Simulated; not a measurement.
Input and output for C4H6Cl2O2Ti (`[CH3][Ti-]1([Cl])([Cl])[O]C=CC=[O+]1`).

```yaml
crystal:
  periodic: [false, false, false]
  atoms:
    - {symbol: C, position_ang: [1.732660, -0.644374, -1.054461]}
    - {symbol: Ti, position_ang: [0.193787, -1.191663, -0.601348]}
    - {symbol: Cl, position_ang: [0.442686, -3.423341, 0.111131]}
    - {symbol: Cl, position_ang: [-1.339795, -1.300142, -2.747785]}
    - {symbol: O, position_ang: [-0.238463, 0.871969, -0.693187]}
    - {symbol: C, position_ang: [-0.675196, 1.926239, -0.145710]}
    - {symbol: C, position_ang: [-0.932217, 1.539898, 1.086251]}
    - {symbol: C, position_ang: [-1.231494, -0.072856, 1.793724]}
    - {symbol: O, position_ang: [-1.145415, -0.796278, 1.088251]}
    - {symbol: H, position_ang: [2.306608, -1.733409, -1.240679]}
    - {symbol: H, position_ang: [2.322844, -0.633586, -0.154616]}
    - {symbol: H, position_ang: [2.450317, 0.282949, -1.767557]}
    - {symbol: H, position_ang: [-0.629415, 2.642795, -0.242903]}
    - {symbol: H, position_ang: [-1.625016, 2.175170, 1.910639]}
    - {symbol: H, position_ang: [-1.978379, -0.000592, 2.797839]}
basis:
  gaussian: {orbitals: x2c-TZVPPall}
magnetization: {spin_polarized: true, initial_magnetization: 2}
hamiltonian: {xc: {name: B97}}
```

```sh
$ dft run in.yaml --threads 5 --pin off --events-out ev --progress --plain --max-ram 66560MiB --backend cuda --devices 0, --max-vram 37GiB
```

Shortened log:

```
Functional definition: B97
2459 factors; their error is unknown
mean field evaluation 1: about -56655.1922 eV, gradient 7.7e1 eV
mean field evaluation 2: about -56080.1375 eV, gradient 3.6e2 eV
mean field evaluation 4: about -56588.6122 eV, gradient 1.7e2 eV
mean field evaluation 8: about -56684.1509 eV, gradient 5.9e0 eV
mean field evaluation 16: about -56684.4085 eV, gradient 1.9e-5 eV
mean field -56684.40852642 eV, -2083.1135912740 hartree, gradient 3.1e-6 eV, S^2 2.018494; 8 other end points of the search recorded, 0 dependent functions left out
reference -56684.40856357 eV, -2083.1135926390 hartree; 52, 50 occupied and 366, 368 virtual orbitals, 2459 factors
Total energy: -56684.40856357 eV, -2083.1135926390 hartree
Relativity: scalar
```

It took 26 s on 5 threads of an AMD EPYC 7R13 on a shared host and a share of an NVIDIA H100 80 GB, with 1.3 GiB of host memory at the peak.
